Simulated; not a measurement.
The bismuth ion Bi2+, 81 electrons, occupied as [Hg] 6p1.

Calculated with a radial shooting solver on a logarithmic mesh with Libxc functionals: scalar-relativistic Kohn-Sham, r2SCAN, spin-unpolarised, spherical densities, finite nucleus; meta-GGA in the generalised Kohn-Sham scheme; Fermi nuclear charge, rms radius 5.5211 fm.

Energy parts (eV):
total: -585750.86
kinetic: 663939.65
electron-nucleus: -1462353.04
Hartree: 223400.83
exchange-correlation: -10738.30

Orbitals (lengths in bohr, moments of r in powers of bohr; <r^-3> diverges for s and p1/2):
orbital  occ.  eigenvalue (eV)  <r^-3>   <1/r>      <r^2>      <r>
1s          2        -90745.49       -   103.2  0.0003464  0.01580
2s          2        -16350.41       -   24.27   0.005244  0.06648
2p          6        -13990.40   31040   21.22   0.004487  0.06055
3s          2        -3972.490       -   9.004    0.03365   0.1715
3p          6        -3295.373    7253   8.118    0.03498   0.1736
3d         10        -2612.839   870.8   7.601    0.02904   0.1575
4s          2        -932.7061       -   3.875     0.1603   0.3770
4p          6        -709.9134    1792   3.482     0.1837   0.4022
4d         10        -453.6410   191.3   3.131     0.2057   0.4223
4f         14        -171.9969   39.29   2.744     0.2322   0.4411
5s          2        -178.3551       -   1.636     0.7786   0.8338
5p          6        -115.8878   339.0   1.405      1.016   0.9495
5d         10         -45.3597   24.49   1.070      1.731    1.224
6s          2         -31.0624       -  0.6199      4.816    2.072
6p          1         -19.0735   38.62  0.4859      7.586    2.597

The highest occupied level is 6p at -19.074 eV. Summed over all electrons, <r^2> = 49.51 bohr^2, which gives a Langevin (diamagnetic) susceptibility term of -39.2 x 10^-6 cm^3/mol. The electron density at the nucleus is 3.212e+06 e/bohr^3 (large components only).

The run behind this needed 0.15 s of wall time on one thread (processor not recorded).
